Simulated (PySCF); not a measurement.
From one molecule to another.

First species: C₇H₉P.
InChI=1S/C7H9P/c1-3-7-4-6(2)8-5-7/h3-5,8H,1H2,2H3

Second species: C3H7P.
Bonds: C1–C2 (double), C2–C3, C2–P4. Hydrogens: H5, H6 on C1; H7, H8, H9 on C3; H10, H11 on P4.

Levels: CAM-B3LYP/def2-SVPD for dipole moment, HOMO energy, LUMO energy, HOMO–LUMO gap, static isotropic polarisability and electronic spatial extent ⟨r²⟩ about the centre of nuclear charge; TDDFT CAM-B3LYP/def2-SVPD for lowest singlet excitation; TDA CAM-B3LYP/def2-SVPD for lowest triplet excitation (Tamm–Dancoff); GFN2-xTB for rotational constant A and rotational constant C. Geometries: GFN2-xTB. Each species is one conformer at its optimised geometry, gas phase, non-relativistic unless stated. Electronic properties by PySCF.

The conformers computed, where there is a choice (atom-mapped SMILES and torsion angles):
- `[CH2:1]=[CH:2][c:3]1[cH:4][pH:5][c:6]([CH3:7])[cH:8]1`: C1–C2–C3–C4 -178°
- `[CH2:1]=[C:2]([CH3:3])[PH2:4]`: H–P4–C2–C1 -25°, H–P4–C2–C1 -118°

Values for the first species:

| Property | Result |
| --- | --- |
| Dipole moment | 0.85 D |
| HOMO energy | -7.49 eV |
| LUMO energy | -0.23 eV |
| HOMO–LUMO gap | 7.26 eV |
| Lowest singlet excitation | 4.51 eV |
| Lowest triplet excitation (Tamm–Dancoff) | 2.73 eV |
| Static isotropic polarisability | 110.1 au |
| Electronic spatial extent ⟨r²⟩ about the centre of nuclear charge | 1294 bohr² |
| Rotational constant A | 3.262 GHz |
| Rotational constant C | 0.894 GHz |

Task: Estimate the same properties for the second species, and the change in each.

Result: 
| property | first | second | second less first |
| --- | --- | --- | --- |
| dipole moment | 0.85 D | 0.90 D | +0.05 D |
| HOMO energy | -7.49 eV | -8.15 eV | -0.66 eV |
| LUMO energy | -0.23 eV | 1.06 eV | +1.29 eV |
| HOMO–LUMO gap | 7.26 eV | 9.21 eV | +1.95 eV |
| lowest singlet excitation | 4.51 eV | 6.11 eV | +1.60 eV |
| lowest triplet excitation (Tamm–Dancoff) | 2.73 eV | 4.20 eV | +1.47 eV |
| static isotropic polarisability | 110.1 au | 63.7 au | -46.4 au |
| electronic spatial extent ⟨r²⟩ about the centre of nuclear charge | 1294 bohr² | 430 bohr² | -864 bohr² |
| rotational constant A | 3.262 GHz | 8.891 GHz | +5.629 GHz |
| rotational constant C | 0.894 GHz | 3.144 GHz | +2.250 GHz |

On the first: In wavenumbers S1 is 36400 cm⁻¹ (1 eV = 8065.54 cm⁻¹). In atomic units the dipole is 0.33 e·bohr (1 au = 2.5417 D).

On the second: The polarisability is 9.44 Å³ as a volume (1 au = 0.148185 Å³), or 1.59 au for each of the 40 electrons. In wavenumbers S1 is 49300 cm⁻¹ (1 eV = 8065.54 cm⁻¹).

Of two timed runs behind this (TDDFT CAM-B3LYP/def2-SVPD; inputs of 11 to 17 atoms), the shorter took 9.5 s of wall time and the longer 2.2 min, on one thread of Arm Neoverse V2 (where recorded). Some hosts were shared with other jobs, which can slow a run.
